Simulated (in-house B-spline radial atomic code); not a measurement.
Ionisation energies along the 10-electron series, configuration [He] 2s2 2p6, as differences of self-consistent energies. Dirac energy differences include first-order Breit, QED and recoil terms. NIST's values go from ground level to ground level; the uncertainty of those that are theory runs from under 0.1 % in few-electron ions to several per cent in heavy many-electron ones. Computed with an all-electron radial atomic-structure program (B-spline basis): Dirac-Hartree-Fock, average of the configuration, finite nuclei.

```tsv
ion	configuration after	ionisation energy (eV)	IE/(q+1)² (eV)	Breit and QED recoil part (eV)	tabulated value (eV)	computed minus tabulated (eV)
Lr93+	[He] 2s2 2p5	34700.4	3.9272	-104.26	32400	2300
Rf94+	[He] 2s2 2p5	35517.3	3.9354	-108.31	33100	2417
Db95+	[He] 2s2 2p5	36348.5	3.9441	-112.51	33800	2548
Sg96+	[He] 2s2 2p5	?	?	?	?	?
Bh97+	[He] 2s2 2p5	?	?	?	?	?
Hs98+	[He] 2s2 2p5	38930.7	3.9721	-126.08	35900	3031
Mt99+	[He] 2s2 2p5	39822.4	3.9822	-130.96	36700	3122
Ds100+	[He] 2s2 2p5	40730.4	3.9928	-136.04	37400	3330
```

Problem. Fill in the row of Sg96+.

Solution. ionisation energy (eV): 37194.1; IE/(q+1)² (eV): 3.953; Breit and QED recoil part (eV): -116.87; tabulated value (eV): 34500; computed minus tabulated (eV): 2694.

Problem. Fill in the row of Bh97+.

Solution. ionisation energy (eV): 38054.7; IE/(q+1)² (eV): 3.9624; Breit and QED recoil part (eV): -121.39; tabulated value (eV): 35200; computed minus tabulated (eV): 2855.

Where a p, d or f electron is removed, the computed value is a mean over both j, so it misses the tabulated one by a part of the spin-orbit splitting; averaging over terms and missing correlation add to the gap, relatively most at low charge.

Run times: 16 timed runs behind this took 0.3 to 0.67 s of wall time each (median 0.35 s), on one thread (processor not recorded).
